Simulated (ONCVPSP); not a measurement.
**Pseudopotential generation for francium (Fr): ONCV, LDA (Perdew-Zunger), fully relativistic.**

ONCVPSP 4.0.1 input, shortened (lines: element, Z, core and valence counts, functional; n l f; lmax; l rc ep ncon nbas qcut; lloc lpopt rc5 dvloc0; l nproj debl; icmod fcfact rcfact), LDA (Perdew-Zunger), fully relativistic:

```
  Fr 87.00   13    3        3      upf
    1    0    2.00
    2    0    2.00
    2    1    6.00
    3    0    2.00
    3    1    6.00
    3    2   10.00
    4    0    2.00
    4    1    6.00
    4    2   10.00
    4    3   14.00
    5    0    2.00
    5    1    6.00
    5    2   10.00
    6    0    2.00
    6    1    6.00
    7    0    1.00
    3
    0    3.10    0.00    5    9    3.40
    1    1.00    0.00    4    7    8.80
    2    2.55    0.05    4    9    4.40
    3    2.60    0.09    4    7    4.90
    4    5    0.65    3.00
    0    2    1.70
    1    2    2.00
    2    2    0.40
    3    2    4.00
    3    4.00    1.30
```

Open shells are filled in proportion to 2j + 1.

Problem. Does this generation succeed?

Solution. No. ONCVPSP 4.0.1 stopped with "ERROR pspot: first pseudo wave function has node, program will stop": the optimised pseudo-wave of the first projector has a node, so the radial equation cannot be inverted for a potential. The 6p radius of 1.00 bohr lies inside the outermost node of the all-electron wave at 1.01 bohr. It happened in the p channel.

Time and hardware: the ONCVPSP run behind this lasted 1.6 s of wall time on one thread (processor not recorded).
